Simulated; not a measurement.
Total energies of GaMe3 (C₃H₉Ga) from the program at PBE0-D4/def2-TZVP, gas phase (1 Eh = 27.2114 eV = 2625.5 kJ/mol). The reference geometry is relaxed at r2SCAN-D4/def2-SVP.

| state | geometry | energy (Eh) |
| --- | --- | --- |
| charge 0 singlet | reference | -2044.23942 |
| charge 1 doublet | reference | -2043.89264 |
| charge 1 doublet | relaxed at r2SCAN-D4/def2-SVP | -2043.92510 |
| free Ga atom (doublet) | – | -1924.55212 |
| free C atom (triplet) | – | -37.80537 |
| free H atom (doublet) | – | -0.50104 |

(1) Work out the vertical ionisation energy to the doublet.

(2) How much does the charge 1 doublet relax, and what is the adiabatic ionisation energy?

(3) What is the binding energy per atom against free atoms?

(1) E(charge 1 doublet) − E(charge 0 singlet) = -2043.89264 − (-2044.23942) = 0.34678 Eh = 9.44 eV. For comparison, −ε of the highest occupied level is 7.44 eV at this level, 2.00 eV less.

(2) Relaxation: -2043.89264 − (-2043.92510) = 0.03246 Eh = 0.88 eV. Adiabatic ionisation energy: 0.31432 Eh = 8.55 eV, without zero-point energy. 

(3) Atoms: 1 × (-1924.55212) + 3 × (-37.80537) + 9 × (-0.50104) = -2042.47759 Eh. Binding: -2042.47759 − (-2044.23942) = 1.76183 Eh = 47.94 eV, or 3.69 eV for each of 13 atoms (no zero-point energy, no counterpoise term).

Cost: 3 timed runs behind this (PBE0-D4/def2-TZVP single point; inputs of 13 atoms) needed 2.4 to 10 s of wall time each, on 4 threads of Arm Neoverse V2. Launch command: `dft run in.yaml --threads 4 --pin off --events-out ev --progress --plain --max-ram 3916MiB`. The hosts were shared, so the times are rough. The program was a development build.
